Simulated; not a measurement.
The plutonium ion Pu+, configuration [Hg] 5f6 6p4 7s1 6d2 (not the ground configuration).

Method: non-relativistic Kohn-Sham, BP86, spin-polarised, spherical densities, point nucleus; open shells are filled with parallel spins first (spin-orbit coupling, left out, can overturn this in heavy ions); relativity is left out, which matters for an element this heavy; computed with a radial shooting solver on a logarithmic mesh with Libxc functionals.

Energy parts (hartree):
total: -27014.1775
kinetic: 27008.7500
electron-nucleus: -64060.5210
Hartree: 10491.1538
exchange-correlation: -453.5605

Orbitals (lengths in bohr, moments of r in powers of bohr; <r^-3> diverges for s and p1/2):
1s up: occ. 1; eigenvalue (hartree) -3861.005; <1/r> 93.44
1s down: occ. 1; eigenvalue (hartree) -3861.002; <1/r> 93.44
2s up: occ. 1; eigenvalue (hartree) -672.6716; <1/r> 22.18
2s down: occ. 1; eigenvalue (hartree) -672.6668; <1/r> 22.18
2p up: occ. 3; eigenvalue (hartree) -651.3178; <1/r> 22.23; <r^-3> 30100
2p down: occ. 3; eigenvalue (hartree) -651.3134; <1/r> 22.23; <r^-3> 30100
3s up: occ. 1; eigenvalue (hartree) -170.8191; <1/r> 8.749
3s down: occ. 1; eigenvalue (hartree) -170.7852; <1/r> 8.749
3p up: occ. 3; eigenvalue (hartree) -160.3199; <1/r> 8.715; <r^-3> 6844
3p down: occ. 3; eigenvalue (hartree) -160.2883; <1/r> 8.715; <r^-3> 6845
3d up: occ. 5; eigenvalue (hartree) -140.6908; <1/r> 8.668; <r^-3> 1248
3d down: occ. 5; eigenvalue (hartree) -140.6667; <1/r> 8.669; <r^-3> 1248
4s up: occ. 1; eigenvalue (hartree) -43.68494; <1/r> 3.978
4s down: occ. 1; eigenvalue (hartree) -43.66935; <1/r> 3.978
4p up: occ. 3; eigenvalue (hartree) -38.80286; <1/r> 3.903; <r^-3> 1784
4p down: occ. 3; eigenvalue (hartree) -38.78611; <1/r> 3.903; <r^-3> 1783
4d up: occ. 5; eigenvalue (hartree) -29.68875; <1/r> 3.755; <r^-3> 299.4
4d down: occ. 5; eigenvalue (hartree) -29.66896; <1/r> 3.755; <r^-3> 299.4
4f up: occ. 7; eigenvalue (hartree) -17.03877; <1/r> 3.526; <r^-3> 77.91
4f down: occ. 7; eigenvalue (hartree) -17.00976; <1/r> 3.526; <r^-3> 77.91
5s up: occ. 1; eigenvalue (hartree) -9.74413; <1/r> 1.854
5s down: occ. 1; eigenvalue (hartree) -9.62278; <1/r> 1.860
5p up: occ. 3; eigenvalue (hartree) -7.83437; <1/r> 1.764; <r^-3> 429.6
5p down: occ. 3; eigenvalue (hartree) -7.70650; <1/r> 1.771; <r^-3> 433.7
5d up: occ. 5; eigenvalue (hartree) -4.48838; <1/r> 1.562; <r^-3> 60.06
5d down: occ. 5; eigenvalue (hartree) -4.34567; <1/r> 1.571; <r^-3> 60.90
5f up: occ. 6; eigenvalue (hartree) -0.71564; <1/r> 1.083; <r^-3> 7.961
5f down: occ. 0; eigenvalue (hartree) -0.54707; <1/r> 1.086; <r^-3> 8.082
6s up: occ. 1; eigenvalue (hartree) -1.67790; <1/r> 0.7912
6s down: occ. 1; eigenvalue (hartree) -1.50313; <1/r> 0.7832
6p up: occ. 3; eigenvalue (hartree) -1.14308; <1/r> 0.7018; <r^-3> 68.78
6p down: occ. 1; eigenvalue (hartree) -0.98001; <1/r> 0.6880; <r^-3> 65.40
6d up: occ. 2; eigenvalue (hartree) -0.39652; <1/r> 0.4854; <r^-3> 5.251
6d down: occ. 0; eigenvalue (hartree) -0.28051; <1/r> 0.4438; <r^-3> 4.147
7s up: occ. 1; eigenvalue (hartree) -0.32951; <1/r> 0.3106

The highest occupied level is 7s up at -8.966 eV. The configuration is held as typed, so some empty levels lie below it. Spin moment in Bohr magnetons: 11. The electron density at the nucleus is 6e+05 e/bohr^3. Summed over all electrons, <r^2> = 83.34 bohr^2, which gives a Langevin (diamagnetic) susceptibility term of -66 x 10^-6 cm^3/mol.

Timing: the calculation behind this took 0.28 s on one thread (processor not recorded).
